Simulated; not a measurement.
`C/C(F)=C/CF` and `C/C(F)=[CH]\[ZnH]` differ in one atom or group (the configuration at the double bond changes too).

PBE0-D4/def2-TZVP geometries, multiplicity 1. Each molecule was computed in one conformer, which needn't be the lowest.

Scalar relativity is left out up to krypton.

```tsv
property	`C/C(F)=C/CF`
size of the dipole moment (PBE/def2-TZVPP) / D	2.40
LUMO energy (B3LYP/def2-TZVPP) / eV	-0.19
HOMO–LUMO gap (B3LYP/def2-TZVPP) / eV	7.11
HOMO–LUMO gap (ωB97M-V/def2-TZVPP) / eV	11.95
LUMO energy (ωB97M-V/def2-TZVPP) / eV	2.20
HOMO–LUMO gap (PBE/def2-TZVPP) / eV	5.32
```

What does the change do to each property? (Best estimate.)

The calculation gave: 
```
                                      property  `C/C(F)=[CH]\[ZnH]`  shift
size of the dipole moment (PBE/def2-TZVPP) / D                 0.95  -1.45
           LUMO energy (B3LYP/def2-TZVPP) / eV                -1.04  -0.85
         HOMO–LUMO gap (B3LYP/def2-TZVPP) / eV                 5.98  -1.13
       HOMO–LUMO gap (ωB97M-V/def2-TZVPP) / eV                10.16  -1.79
         LUMO energy (ωB97M-V/def2-TZVPP) / eV                 0.72  -1.48
           HOMO–LUMO gap (PBE/def2-TZVPP) / eV                 4.53  -0.79
```

With PBE0 the HOMO rises by 0.27 eV and the LUMO falls by 0.85 eV, so the gap narrows by about 1.12 eV. PBE moves the HOMO by 0.19 eV and ωB97M-V by 0.30 eV. Dipoles are sizes alone; their direction can turn.

B3LYP here is the variant with VWN-RPA as its local correlation; programs differ in this.

Positive LUMOs are unbound, so they and the gaps depend on the basis.

Wall times of runs on species here (10 to 12 atoms): PBE0-D4/def2-TZVPP single point (2 runs), 3 to 4.1 s each; B97M-V/def2-TZVPP single point, 10 s; wB97M-V/def2-TZVPP single point (2 runs), 12 to 15 s each; PBE0-D4/def2-TZVP relaxation (2 runs), 33 to 36 s each; PBE0-D4/def2-TZVP vibrational analysis, 2.8 min. They ran on 4 threads of Arm Neoverse V1. The hosts were shared, so the times are rough. The program was a development build.
